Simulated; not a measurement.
`[SiH3][CH2][AlH][SiH2]Cl` and `[BH2][AlH][CH2][SiH3]` differ in one atom or group.

PBE0-D4/def2-TZVP geometries, multiplicity 1. Each molecule was computed in one conformer, which needn't be the lowest.

| property | `[SiH3][CH2][AlH][SiH2]Cl` |
| --- | --- |
| HOMO energy (B3LYP/def2-TZVPP) / eV | -7.16 |
| LUMO energy (PBE0/def2-TZVPP) / eV | -1.10 |
| HOMO–LUMO gap (ωB97M-V/def2-TZVPP) / eV | 10.03 |
| LUMO energy (PBE/def2-TZVPP) / eV | -1.95 |
| HOMO energy (PBE/def2-TZVPP) / eV | -6.29 |
| size of the dipole moment (PBE/def2-TZVPP) / D | 1.38 |

Question: What does the change do to each property? (An estimate is asked.)

Answer: Computed: 
```tsv
property	`[BH2][AlH][CH2][SiH3]`	shift
HOMO energy (B3LYP/def2-TZVPP) / eV	-7.18	-0.02
LUMO energy (PBE0/def2-TZVPP) / eV	-2.34	-1.24
HOMO–LUMO gap (ωB97M-V/def2-TZVPP) / eV	9.09	-0.94
LUMO energy (PBE/def2-TZVPP) / eV	-3.34	-1.39
HOMO energy (PBE/def2-TZVPP) / eV	-6.21	0.08
size of the dipole moment (PBE/def2-TZVPP) / D	1.04	-0.34
```

Dipoles are sizes alone; their direction can turn.

B3LYP here is the variant with VWN-RPA as its local correlation; programs differ in this.

Positive LUMOs are unbound, so they and the gaps depend on the basis.

Wall-clock times of runs on species here (12 to 13 atoms): PBE0-D4/def2-TZVPP single point (2 runs), 4.3 to 6.5 s each on 2 to 4 threads; PBE0-D4/def2-TZVP vibrational analysis, 3.5 min on 2 threads. They ran on Arm Neoverse V1 or Arm Neoverse V2. The hosts were shared, so the times are rough. The program was a development build.
